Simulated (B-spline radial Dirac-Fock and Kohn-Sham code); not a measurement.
# Auger decay of the 1s hole in Bh⁷⁺

System: the Bh⁷⁺ ion, configuration [Rn] 5f14 (predicted ground configuration).

The run's input, task.json:

```json
{"items": [{
  "Z": 107,
  "q": 7,
  "cfg": [[1, 0, 2], [2, 0, 2], [2, 1, 6], [3, 0, 2], [3, 1, 6], [3, 2, 10], [4, 0, 2], [4, 1, 6], [4, 2, 10], [4, 3, 14], [5, 0, 2], [5, 1, 6], [5, 2, 10], [5, 3, 14], [6, 0, 2], [6, 1, 6]],
  "A": 270,
  "rrms": 5.9733,
  "do": ["binding", "quiet", "decay"],
  "holes": ["K", "L1", "L2", "L3", "M1", "M2", "M3", "M4", "M5", "N1", "N2", "N3", "N4", "N5", "N6", "N7"]
}]}
```

Run with: `python xray_run.py task.json out`

Model: independent-particle rates on relativistic LDA orbitals of the hole state (multipoles up to L = 3, Coulomb Auger matrix elements, transition energies from Dirac-Fock). Program: a radial finite-basis atomic code. Kinetic energies are configuration averages from the vacuum level; the two-hole energies are estimated from single-hole states. The rates lack the Breit term, which in heavy atoms raises K-L1L1 and K-L1L2.

```csv
transition,kinetic energy (eV),width (meV),share (%)
K-L1L1,100755.9,354,12.2
K-L1L2,101796.4,649,22.4
K-L1L3,110159.0,198,6.8
K-L2L3,111122.0,399,13.8
K-L3L3,119463.4,96.6,3.3
K-L1M1,125788.0,149,5.1
K-L1M2,126243.9,156,5.4
K-L2M1,126814.0,109,3.8
K-L2M3,129310.5,90.7,3.1
K-L3M2,135575.2,71.2,2.5
```

The listed channels hold 78 % of the non-radiative rate. Summed by principal shells, of 2.90 eV in all: KLL 59.4 %, KLM 25.9 %, KLN 7.2 %, KMM 2.7 %, KLO 2.0 %, KMN 1.5 %.

Values without a named source are computed, but for edge energies of neutral atoms, which are taken from tables.
